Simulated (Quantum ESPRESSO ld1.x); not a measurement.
Values are calculated unless marked as measured or tabulated.
Cf67+, 31 electrons, occupied as [Ar] 3d10 4s2 4p1.

Level of theory: scalar-relativistic Kohn-Sham, revPBE, spin-unpolarised, spherical densities, point nucleus (ld1.x of Quantum ESPRESSO 7.5).

Energy parts (hartree):
| part | energy |
|---|---|
| total | -28889.775 |
| kinetic | 35886.210 |
| electron-nucleus | -68742.277 |
| Hartree | 4323.794 |
| exchange-correlation | -357.501 |

Orbitals (lengths in bohr, moments of r in powers of bohr):
orbital,occ.,eigenvalue (hartree),<1/r>,<r^2>
1s,2,-5153.46,139.0,0.0002168
2s,2,-1115.48,32.83,0.003202
2p,6,-933.129,26.26,0.002974
3s,2,-397.164,12.23,0.01991
3p,6,-346.608,10.42,0.02166
3d,10,-309.250,9.589,0.01785
4s,2,-196.284,5.996,0.07611
4p,1,-177.262,5.318,0.08476
4d,0,-162.384,4.951,0.08292
5s,0,-116.926,3.551,0.2102

The highest occupied level is 4p at -4823.6 eV. For comparison, the ionisation energy in NIST's Atomic Spectra Database is 5190 eV (theoretical). In exact Kohn-Sham theory the highest level is minus the ionisation energy, but local and semilocal functionals leave it too shallow, through self-interaction and a potential that decays too fast; potentials with the right tail come closer. The density falls to 0.001 e/bohr^3 at r = 0.68 bohr. Summed over all electrons, <r^2> = 0.6100 bohr^2, which gives a Langevin (diamagnetic) susceptibility term of -0.483 x 10^-6 cm^3/mol.

Beside tabulated values, note that spin-unpolarised runs miss the spin-polarisation part of the exchange energy of open shells, and scalar-relativistic runs lack spin-orbit coupling.

Time and hardware: the run behind this took 0.99 s of wall time on one thread of Intel Xeon at 2.6 GHz. The host was shared with other jobs.
